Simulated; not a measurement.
Species: U. Configuration: [Rn] 5f3 6d1 7s2. Method: Dirac Kohn-Sham, PBEsol, spin-unpolarised, spherical densities, finite nucleus; open shells are shared between the two j in proportion to 2j + 1; Fermi nuclear charge, rms radius 5.8571 fm; computed with a radial shooting solver on a logarithmic mesh with Libxc functionals.

Normalised radial functions P(r) = r R(r) (large component), r in bohr:

```
   r/bohr * 6p1/2, o 6p3/2 (the largest magnitude, 0.916, reaches the edge; | marks zero, & curves that meet)
 0.001675                             o*
 0.002306                             o*
 0.003176                             o*
 0.004373                             o*
 0.006023                             |o*
 0.008294                             |o *
  0.01142                             | o*
  0.01573                             |  o*
  0.02166                             |   o*
  0.02983                             |    &
  0.04108                             |  *o
  0.05657                            *|o
  0.07791                       *  o  |
   0.1073                      *o     |
   0.1478                         o  *|
   0.2035                             |   o   *
   0.2802                             |        &
   0.3859                          *  | o
   0.5314               *  o          |
   0.7318                  o   *      |
    1.008                             |     o       *
    1.388                             |                      o   *
    1.911                             |                     * o
    2.632                             |          *   o
    3.625                             |  * o
    4.992                             *o
    6.874                             &
    9.467                             &
    13.04                             &
```

6p1/2: eigenvalue -29.954 eV, 4 radial nodes at r = 0.0524, 0.155, 0.360, 0.819 bohr, <r> = 1.65 bohr, 90 % of the charge inside 2.38 bohr. 6p3/2: eigenvalue -21.062 eV, 4 radial nodes at r = 0.0623, 0.175, 0.402, 0.914 bohr, <r> = 1.89 bohr, 90 % of the charge inside 2.74 bohr.

The calculation behind this took 0.29 s on one thread (processor not recorded).
